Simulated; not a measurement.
Reactions of FHOSi, SMILES `O[Si]F`.

Gas-phase electronic energies from the program, PBE0-D4/def2-TZVP geometries. CBS: MP2 limit from def2 TZ/QZ plus the TZ coupled-cluster correction, frozen cores. Small cases extrapolate CCSD(T) itself. For Br outer-core shells are correlated without core-valence functions, which leaves a few kJ/mol of doubt a bond. Scalar relativity is left out up to krypton. Each species was taken in one conformer, which may not be the lowest.

Question: Order these by ΔE at CCSD(T)/CBS, lowest first. (Estimate.)
A. `O[Si]F` + H–F → `F[Si]F` + H₂O
B. `O[Si]F` + H₂O → `O[Si]O` + H–F
C. `O[Si]F` + `CCB(O)O[SiH3]` → `CC[Si]F` + `OB(O)O[SiH3]`
D. `O[Si]F` + `COB(Br)C(C)C` → `CC(C)[Si]O` + `COB(F)Br`
E. `O[Si]F` + `O[SiH3]` → `O[Si]O[SiH3]` + H–F
F. `O[Si]F` + `O[SiH3]` → `F[Si]O[SiH3]` + H₂O

Answer: A (-33.4 kJ/mol), F (-15.9 kJ/mol), E (+22.3 kJ/mol), B (+37.7 kJ/mol), C (+50.6 kJ/mol), D (+74.5 kJ/mol).

Largest T1 diagnostic: 0.015, for `F[Si]F`.

Extrapolated directly: `O[Si]F` + H₂O → `O[Si]O` + H–F; `O[Si]F` + H–F → `F[Si]F` + H₂O.

Wall times of runs on species here: PBE0-D4/def2-TZVP vibrational analysis (12 runs), 0.8 s to 2.5 min each. They ran on 2 to 4 threads of various AMD EPYC and Arm Neoverse processors (where recorded). Some shared hosts; development build.
